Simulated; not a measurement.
Values are calculated unless marked as measured or tabulated.
Initial-state core-level shifts of neutral neptunium when its valence configuration changes from [Rn] 5f4 6d1 7s2. Level of theory: scalar-relativistic Kohn-Sham, LDA (Slater exchange, Perdew-Wang correlation), spin-polarised, spherical densities, finite nucleus; open shells are filled with parallel spins first (spin-orbit coupling, left out, can overturn this in heavy ions); Fermi nuclear charge, rms radius 5.7436 fm (a radial shooting solver on a logarithmic mesh with Libxc functionals). Shifts are changes of the shell-averaged eigenvalues in eV (positive: less bound); the change of the density at the nucleus, which sets a Mossbauer isomer shift, is in e/bohr^3, on a base of 7.433e+06.

valence              2s      3p      3d      4s  density at nucleus
5f4 6d1 7p2      -2.603  -2.599  -2.599  -2.605              -322.7
5f4 6d1 7s1 7p1  -1.290  -1.291  -1.291  -1.293              -140.6
5f5 6d1 7s1      +4.865  +5.107  +5.095  +5.071              -251.1
5f4 6d3          +1.705  +1.660  +1.669  +1.661              -323.1
5f4 7s2 7p1      -2.572  -2.538  -2.545  -2.538               +55.7
5f4.5 6d0.5 7s2  +2.197  +2.346  +2.337  +2.322               -59.4
5f3.5 6d1.5 7s2  -2.320  -2.488  -2.478  -2.456               +63.0
5f3 6d3 7s1      -3.465  -3.841  -3.814  -3.774               -51.1

Timing: 9 timed runs behind this took 0.33 to 0.38 s of wall time each (median 0.34 s), on one thread (processor not recorded).
